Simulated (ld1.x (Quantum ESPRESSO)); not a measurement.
## Plane-wave convergence, PAW potential for lithium

ld1.x (Quantum ESPRESSO) 7.5 input, shortened:

```
&input
   title='Li', zed=3., rel=1, dft='PBE', iswitch=3,
   config='[He] 2s1 2p0'
 /
 &inputp
   pseudotype=3, lpaw=.true., tm=.true., lloc=-1, rcloc=4.05,
   nlcc=.false.,
   which_augfun='PSQ', rmatch_augfun=0.75
 /
4
1S  1  0   2.00   0.00  1.00  1.10  0.0
2S  2  0   1.00   0.00  1.00  1.10  0.0
2P  2  1   0.00   0.00  4.10  4.80  0.0
2P  2  1   0.00   0.70  4.10  4.80  0.0
 &test
   configts(1)='1s2 2s1 2p0'
 /
```

The pseudo-atom Hamiltonian at the reference potential is diagonalised in spherical Bessel functions j_l(qr) that vanish at 20 bohr, with q² up to the cutoff. All-electron valence levels (Ry): 1s -3.8112, 2s -0.2112, 2p -0.0801.

Question: How do the lowest levels (Ry) of each channel move with the cutoff, and are there ghosts?

Answer:

```
cutoff (Ry)     s #1     s #2     p #1    d #1    f #1    f #2  Σ f·Δε (mRy)
          8  -3.0647  -0.1079  -0.0801  0.0448  0.0982  0.2209        1596.5
         12  -3.4258  -0.1210  -0.0801  0.0448  0.0982  0.2209         861.2
         21  -3.7268  -0.1487  -0.0801  0.0448  0.0982  0.2209         231.4
         30  -3.7922  -0.1708  -0.0801  0.0448  0.0982  0.2209          78.6
         40  -3.8097  -0.1937  -0.0801  0.0448  0.0982  0.2209          20.6
         50  -3.8109  -0.2051  -0.0801  0.0448  0.0982  0.2209           6.8
         70  -3.8111  -0.2109  -0.0801  0.0448  0.0982  0.2209           0.7
         90  -3.8112  -0.2112  -0.0801  0.0448  0.0982  0.2209           0.1
        400  -3.8112  -0.2112  -0.0801  0.0448  0.0982  0.2209           0.0
```

Result: no extra level below or beside the all-electron valence levels (s, p, d, f tested); 10 mRy is reached at 50 Ry and 1 mRy at 70 Ry.

Test run stopped at test 2 of 4 (negative rho), 1 before it not solved.

Run time: the run behind this took 1.4 s (wall time) on one thread (processor not recorded).
